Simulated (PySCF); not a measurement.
PySCF was given this input:
```python
from pyscf import gto, scf, dft, solvent

mol = gto.Mole()
mol.atom = '''
    C    -0.00000000   -0.00000000   -0.50845958
    O     0.00000000    0.00000000    0.58212613
    H    -0.00000000   -0.00000000   -1.60625158
'''
mol.basis = 'def2-svpd'
mol.charge = 1
mol.verbose = 4
mol.build()

mf = dft.RKS(mol)
mf.xc = 'b3lyp'
mf = mf.PCM()
mf.with_solvent.method = 'COSMO'
mf.with_solvent.eps = 46.826
mf.kernel()
```

**Question.** What does this run give for the nuclear repulsion energy, total energy, HOMO-LUMO gap, Mulliken (on the basis functions themselves) charges in atom order?

**Answer.** 
```
Quantity                                                                               Result
------------------------------------------------------------------  -------------------------
nuclear repulsion energy                                                           28.1174 Eh
total energy                                                                     -113.5875 Eh
HOMO-LUMO gap                                                                        12.52 eV
Mulliken (on the basis functions themselves) charges in atom order  C1 0.78, O2 0.12, H3 0.10
```
